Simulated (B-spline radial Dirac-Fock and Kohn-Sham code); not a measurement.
**X-ray scattering factor of Bh⁸⁴⁺**

System: bohrium as Bh⁸⁴⁺ in the configuration [Ar] 3d5 (predicted ground configuration).

These are calculated numbers from a B-spline atomic structure program; the model is configuration-average Dirac-Fock orbitals. f₀ is the Fourier transform of the spherical electron density, S the Waller-Hartree incoherent function, and s = sin θ/λ.

```
s (Å⁻¹)      f₀       S
      0  23.000   0.000
   0.05  22.996   0.004
    0.1  22.984   0.015
   0.15  22.965   0.034
    0.2  22.938   0.059
   0.25  22.903   0.093
    0.3  22.861   0.133
   0.35  22.811   0.181
    0.4  22.753   0.236
   0.45  22.689   0.298
    0.5  22.616   0.366
    0.6  22.450   0.523
    0.7  22.257   0.706
    0.8  22.036   0.913
    0.9  21.790   1.142
      1  21.520   1.392
    1.1  21.227   1.661
    1.2  20.913   1.946
    1.4  20.227   2.561
    1.6  19.478   3.221
    1.8  18.680   3.912
      2  17.846   4.619
    2.5  15.700   6.386
      3  13.617   8.055
    3.5  11.738   9.560
      4  10.140  10.886
      5   7.833  13.042
      6   6.471  14.676
```

f₀ starts at the number of electrons, 23, and has fallen to half at s ≈ 3.57 Å⁻¹. The sum of ⟨r²⟩ over the electrons is 0.2108 bohr².
